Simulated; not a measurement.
The numbers below are computed, except where a source is named.
The einsteinium ion Es2+, configuration [Rn] 5f9 6f2 (not the ground configuration). Level of theory: scalar-relativistic Kohn-Sham, RPBE, spin-polarised, spherical densities, finite nucleus; open shells are filled with parallel spins first (spin-orbit coupling, left out, can overturn this in heavy ions); Fermi nuclear charge, rms radius 5.85 fm (estimated from 0.836 A^(1/3) + 0.57 fm) (a radial shooting solver on a logarithmic mesh with Libxc functionals).

Unscreened Slater integrals over Kohn-Sham orbitals (cm^-1). They are taken over the spin-up orbitals. Empty in this configuration: 6d.

integral,value
"F0(6f,6f)",40635
"F2(6f,6f)",22564
"F4(6f,6f)",15154
"F6(6f,6f)",11246
"F0(6f,5f)",51664
"F2(6f,5f)",5824.3
"F4(6f,5f)",1936.5
"F6(6f,5f)",1108.1
"G0(6f,5f)",1227.2
"G2(6f,5f)",1348.0
"G4(6f,5f)",1043.5
"G6(6f,5f)",815.65
"F0(6f,6p)",50883
"F2(6f,6p)",9435.1
"G2(6f,6p)",1621.7
"G4(6f,6p)",1240.9
"F0(6f,6s)",51287
"G3(6f,6s)",580.69
"F0(6f,6d)",49780
"F2(6f,6d)",15494
"F4(6f,6d)",7809.6
"G1(6f,6d)",10435
"G3(6f,6d)",6515.9
"G5(6f,6d)",4648.0
"F0(5f,5f)",190360
"F2(5f,5f)",95528
"F4(5f,5f)",62713
"F6(5f,5f)",46170
"F0(5f,6p)",147810
"F2(5f,6p)",64538
"G2(5f,6p)",39617
"G4(5f,6p)",29862
"F0(5f,6s)",170020
"G3(5f,6s)",51631
"F0(5f,6d)",111870
"F2(5f,6d)",36906
"F4(5f,6d)",19482
"G1(5f,6d)",17980
"G3(5f,6d)",14481
"G5(5f,6d)",11214
"F0(6p,6p)",129690
"F2(6p,6p)",71329
"F0(6p,6s)",141300
"G1(6p,6s)",87356
"F0(6p,6d)",104510
"F2(6p,6d)",51147
"G1(6p,6d)",56507
"G3(6p,6d)",35725
"F0(6s,6s)",158610
"F0(6s,6d)",109340
"G2(6s,6d)",28006
"F0(6d,6d)",91025
"F2(6d,6d)",48900
"F4(6d,6d)",32861

Derived for the open shells (J is the average intra-shell exchange parameter used in DFT+U). 5f: F4/F2 = 0.656, F6/F2 = 0.483, J = (286 F2 + 195 F4 + 250 F6)/6435 = 7940 cm^-1. 6f: F4/F2 = 0.672, F6/F2 = 0.498, J = (286 F2 + 195 F4 + 250 F6)/6435 = 1899 cm^-1.

Run time: the calculation behind this took 0.37 s of wall time on one thread (processor not recorded).
